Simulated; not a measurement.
The numbers below are computed, except where a source is named.
Question: These are the eigenvalues of the occupied orbitals of an atom or ion with whole-number occupations (hartree). Code: a radial shooting solver on a logarithmic mesh with Libxc functionals. Model: non-relativistic Kohn-Sham, PBE, spin-polarised, spherical densities, point nucleus.

1s up: -4396.824
1s down: -4396.819
2s up: -781.2819
2s down: -781.2742
2p up: -758.2663
2p down: -758.2592
3s up: -207.4262
3s down: -207.3559
3p up: -195.9572
3p down: -195.8914
3d up: -174.5217
3d down: -174.4723
4s up: -59.58825
4s down: -59.55803
4p up: -54.13426
4p down: -54.10192
4d up: -43.92371
4d down: -43.88589
4f up: -29.66125
4f down: -29.60465
5s up: -18.33909
5s down: -18.12185
5p up: -16.09080
5p down: -15.86780
5d up: -12.07132
5d down: -11.83703
6s up: -7.25567
5f up: -7.14359
6s down: -7.02973
6p up: -6.44534

Which element is it, and in what charge state? The configuration may be excited. Open shells, if any, are filled with parallel spins first.

Answer: Z = 100, fermium, charge +11: Fm11+ in [Hg] 5f7 6p2. The list shows which subshells hold electrons but not how many an open one holds; the 1s level, -4396.8 hartree, gives Z - s = 93.8 by -(Z - s)^2/2, which with screening narrows Z to a few neighbours, and the depths of the outer levels then fix element, charge and occupations together.

The calculation behind this took 0.24 s on one thread (processor not recorded).
